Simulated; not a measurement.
The protactinium ion Pa78+, 13 electrons, occupied as [Ne] 3s2 3p1 (the NIST ground configuration). Calculated with a radial shooting solver on a logarithmic mesh with Libxc functionals: scalar-relativistic Kohn-Sham, PBEsol, spin-polarised, spherical densities, finite nucleus; open shells are filled with parallel spins first (spin-orbit coupling, left out, can overturn this in heavy ions); Fermi nuclear charge, rms radius 5.6995 fm.

Normalised radial functions P(r) = r R(r), r in bohr:

r	3p down
0.0008425	0.0171
0.00116	0.0285
0.001598	0.0475
0.002218	0.0800
0.003055	0.1323
0.004207	0.2169
0.005793	0.3502
0.007978	0.5522
0.01099	0.8396
0.01513	1.2080
0.02083	1.5963
0.02869	1.8401
0.03951	1.6537
0.05441	0.7418
0.07494	-0.8693
0.1032	-2.4673
0.1421	-2.9318
0.1957	-1.9698
0.2695	-0.7027
0.3712	-0.1115

3p down (empty): eigenvalue -10463.4 eV, 1 radial node at r = 0.0638 bohr, <r> = 0.141 bohr, 90 % of the charge inside 0.209 bohr.

Run time: the calculation behind this took 0.11 s of wall time on one thread (processor not recorded).
